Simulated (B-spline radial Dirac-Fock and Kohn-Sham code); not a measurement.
**Scattering functions of Md⁶⁵⁺**

System: mendelevium as Md⁶⁵⁺, configuration [Ar] 3d10 4s2 4p6.

Input of the calculation (task.json; shells as n, l, electrons):

```json
{"items": [{
  "Z": 101,
  "q": 65,
  "cfg": [[1, 0, 2], [2, 0, 2], [2, 1, 6], [3, 0, 2], [3, 1, 6], [3, 2, 10], [4, 0, 2], [4, 1, 6]],
  "A": 258,
  "rrms": 5.8921,
  "do": ["scatter"],
  "s": [0.0, 0.05, 0.1, 0.15, 0.2, 0.25, 0.3, 0.35, 0.4, 0.45, 0.5, 0.6, 0.7, 0.8, 0.9, 1.0, 1.1, 1.2, 1.4, 1.6, 1.8, 2.0, 2.5, 3.0, 3.5, 4.0, 5.0, 6.0],
  "pz": [0, 0.1, 0.2, 0.3, 0.4, 0.5, 0.6, 0.8, 1.0, 1.2, 1.4, 1.6, 1.8, 2.0, 2.5, 3.0, 4.0, 5.0, 7.0, 10.0, 15.0, 20.0, 30.0, 40.0, 60.0, 100.0],
  "hv_scatter": [1000, 2000, 10000, 17479.3, 30000, 100000, 200000, 500000]
}]}
```

Command: `python xray_run.py task.json out`

The computed values come from an atomic code on a B-spline grid: relativistic Hartree-Fock (Dirac-Fock) wave functions, averaged over the configuration. f₀ is the Fourier transform of the spherical electron density, S the Waller-Hartree incoherent function, and s = sin θ/λ.

| s (Å⁻¹) | f₀ | S |
| --- | --- | --- |
| 0 | 36.000 | 0.000 |
| 0.05 | 35.982 | 0.018 |
| 0.1 | 35.929 | 0.072 |
| 0.15 | 35.840 | 0.160 |
| 0.2 | 35.717 | 0.283 |
| 0.25 | 35.559 | 0.439 |
| 0.3 | 35.368 | 0.627 |
| 0.35 | 35.145 | 0.843 |
| 0.4 | 34.890 | 1.088 |
| 0.45 | 34.606 | 1.357 |
| 0.5 | 34.293 | 1.650 |
| 0.6 | 33.589 | 2.294 |
| 0.7 | 32.791 | 3.000 |
| 0.8 | 31.914 | 3.751 |
| 0.9 | 30.974 | 4.528 |
| 1 | 29.986 | 5.319 |
| 1.1 | 28.965 | 6.114 |
| 1.2 | 27.927 | 6.903 |
| 1.4 | 25.848 | 8.447 |
| 1.6 | 23.840 | 9.926 |
| 1.8 | 21.962 | 11.329 |
| 2 | 20.251 | 12.645 |
| 2.5 | 16.727 | 15.504 |
| 3 | 14.068 | 17.778 |
| 3.5 | 11.943 | 19.673 |
| 4 | 10.160 | 21.362 |
| 5 | 7.483 | 24.282 |
| 6 | 5.924 | 26.616 |

f₀ starts at the number of electrons, 36, and has fallen to half at s ≈ 2.32 Å⁻¹. The sum of ⟨r²⟩ over the electrons is 0.9681 bohr².
